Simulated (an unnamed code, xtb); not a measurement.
**Isomers of C4H2ClF3 in order of energy**

6 gas-phase structures of C4H2ClF3, from a drawn sample of its isomers (lower ones may exist). Each was relaxed with GFN2-xTB; where two conformers were screened, the lower at r2SCAN-D4/def2-SVP is listed:

A. `C=C(Cl)C(F)=C(F)F`, a singlet
B. `C#C[C@H](Cl)C(F)(F)F`, a singlet
C. `C#C[C@](F)(Cl)C(F)F`, a singlet
D. `F/C=C/C(Cl)=C(F)F`, a singlet
E. `C=C(F)C(Cl)=C(F)F`, a singlet
F. `FC(F)(F)C#CCCl`, a singlet

Task: Which do you expect lowest at r2SCAN-D4/def2-SVP, and how would the others follow?

Result: Calculated order at r2SCAN-D4/def2-SVP: D (0.0), E (0.6), A (5.5), B (6.7), F (7.1), C (21.6) kcal/mol. Less than 1 kcal/mol parts D and E; B and F, so the order within those pairs means little.

Energies above the lowest of each column, in kcal/mol; the last columns are at PBE0-D3(BJ)/def2-SVP geometries and were run for some of them only (a dash: not run or not comparable):

```json
{"structure": "D", "GFN2-xTB": "0.0", "HF/STO-3G": "0.0", "r2SCAN-D4/def2-SVP": "0.0", "PBE0-D3(BJ)/def2-SVP": "0.0", "CCSD(T)/def2-SVP + ΔMP2/def2-TZVPP": "0.7"}
{"structure": "E", "GFN2-xTB": "3.2", "HF/STO-3G": "1.4", "r2SCAN-D4/def2-SVP": "0.6", "PBE0-D3(BJ)/def2-SVP": "1.1", "CCSD(T)/def2-SVP + ΔMP2/def2-TZVPP": "2.0"}
{"structure": "A", "GFN2-xTB": "5.6", "HF/STO-3G": "5.4", "r2SCAN-D4/def2-SVP": "5.5", "PBE0-D3(BJ)/def2-SVP": "5.8", "CCSD(T)/def2-SVP + ΔMP2/def2-TZVPP": "6.0"}
{"structure": "B", "GFN2-xTB": "11.2", "HF/STO-3G": "4.0", "r2SCAN-D4/def2-SVP": "6.7", "PBE0-D3(BJ)/def2-SVP": "6.5", "CCSD(T)/def2-SVP + ΔMP2/def2-TZVPP": "0.0"}
{"structure": "F", "GFN2-xTB": "8.5", "HF/STO-3G": "0.5", "r2SCAN-D4/def2-SVP": "7.1", "PBE0-D3(BJ)/def2-SVP": "6.7", "CCSD(T)/def2-SVP + ΔMP2/def2-TZVPP": "1.8"}
{"structure": "C", "GFN2-xTB": "20.6", "HF/STO-3G": "16.7", "r2SCAN-D4/def2-SVP": "21.6", "PBE0-D3(BJ)/def2-SVP": "–", "CCSD(T)/def2-SVP + ΔMP2/def2-TZVPP": "–"}
```

CCSD(T)/def2-SVP + ΔMP2/def2-TZVPP has B and D within 1 kcal/mol of each other at the bottom, and every level picks one of them. CCSD(T)/def2-SVP + ΔMP2/def2-TZVPP orders those it was run on as B (0.0), D (0.7), F (1.8), E (2.0), A (6.0) kcal/mol. Less than 1 kcal/mol parts B and D; F and E, so the order within those pairs means little. Flexible structures stand in one conformer each, not always the lowest. Frequencies (GFN2-xTB) were run for A, B, D, E, F alone. ΔMP2 is the change of the MP2 energy from the smaller to the larger basis.

Over these structures GFN2-xTB departs from r2SCAN-D4/def2-SVP by 1.6 kcal/mol on average once a common shift is removed. The r2SCAN-D4/def2-SVP energy: about 2.7 s on a shared host (unnamed code).

Hardware used for the timed run behind this: 2 threads of Intel Xeon Platinum 8488C (Sapphire Rapids). The machine was shared, and the unnamed code was a development build.
